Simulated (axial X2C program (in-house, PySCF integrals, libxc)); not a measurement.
Excited states of McF by EOM-EE-CCSD

Calculated with an in-house all-electron X2C program for linear molecules (integrals from PySCF): two-component X2C with atomic mean-field Coulomb and Gaunt terms, Gaussian nuclei, basis Mc dyall-acv3z, F dyall-av3z with contracted cores.

R = 2.307 Å (near the PBE0 minimum at charge 0 of the determinant lowest at the starting distance; the state shown can have its own minimum elsewhere).

Hartree–Fock spinors of McF (one of each Kramers pair; a window near the gap, which can cut inner shells):

```csv
ω,occupied,ε (eV),character
3/2,yes,-25.26,100% Mc d
1/2,yes,-22.96,"86% Mc s, 9% F p"
1/2,yes,-13.69,"59% F p, 38% Mc p"
1/2,yes,-12.42,"93% F p, 3% Mc p"
3/2,yes,-12.39,96% F p
1/2,yes,-10.49,"59% Mc p, 35% F p, 2% Mc d"
3/2,no,0.16,"90% Mc p, 6% Mc d, 3% F p"
1/2,no,0.16,"59% Mc p, 37% Mc s, 3% Mc d"
1/2,no,0.63,"91% Mc p, 5% Mc d, 3% Mc s"
1/2,no,1.15,"47% Mc s, 33% Mc p, 19% Mc d"
3/2,no,1.32,97% Mc p
1/2,no,1.71,"76% Mc p, 18% Mc d, 2% F p"
```

Vertical excitation energies from the closed-shell determinant state of McF:

| Ω | excitation (eV) | cm⁻¹ | hole of the leading pair | particle of the leading pair | weight of the pair (for Ω = 0 its time-reversed partner can hold as much again) | singles weight |
| --- | --- | --- | --- | --- | --- | --- |
| 1 | 4.228 | 34105 | 44% Mc pπ, 36% F pσ, 9% F pπ | 92% Mc pπ | 0.94 | 0.95 |
| 2 | 4.485 | 36178 | 41% F pσ, 38% Mc pπ, 11% F pπ | 92% Mc pπ | 0.94 | 0.94 |
| 0⁻ | 5.031 | 40582 | 44% F pσ, 35% Mc pπ, 12% F pπ | 60% Mc pσ, 22% Mc pπ | 0.47 | 0.95 |
| 1 | 5.135 | 41416 | 48% F pσ, 32% Mc pπ, 11% F pπ | 60% Mc pσ, 22% Mc pπ | 0.94 | 0.94 |
| 0⁺ | 5.313 | 42851 | 35% Mc pπ, 33% F pσ, 23% F pπ | 61% Mc pσ, 21% Mc pπ | 0.43 | 0.94 |
| 0⁻ | 5.662 | 45667 | 96% F pπ | 91% Mc pπ, 7% F pπ | 0.46 | 0.92 |
| 3 | 5.668 | 45718 | 96% F pπ | 92% Mc pπ, 7% F pπ | 0.91 | 0.92 |
| 1 | 5.725 | 46177 | 80% F pπ, 14% F pσ | 91% Mc pπ, 7% F pπ | 0.90 | 0.92 |

This point took 67 s on 1 thread of Intel(R) Xeon(R) Processor @ 2.30GHz (shared host).

Reference electrons by ω block (each with its −ω partner): 1/2: 34, 3/2: 18, 5/2: 8, 7/2: 2. 12 electrons of McF correlated (inner shells frozen), 88 natural virtual spinors (a truncated set); levels can be off by some tenths of an eV. Roots sought by Ω: (0: 5, 1: 4, 2: 3, 3: 1); rows need 60 % singles weight and stop where some Ω has no more roots. Missing are any skipped roots, higher Ω and states of a further excitation; these come out far too high here and may in truth be low or lowest. T1 of the reference 0.021 (Lee–Taylor). Some roots did not converge and are left out. Number of frozen shells: Mc 6 s, 5 p, 4 d, 2 f; F 1 s.
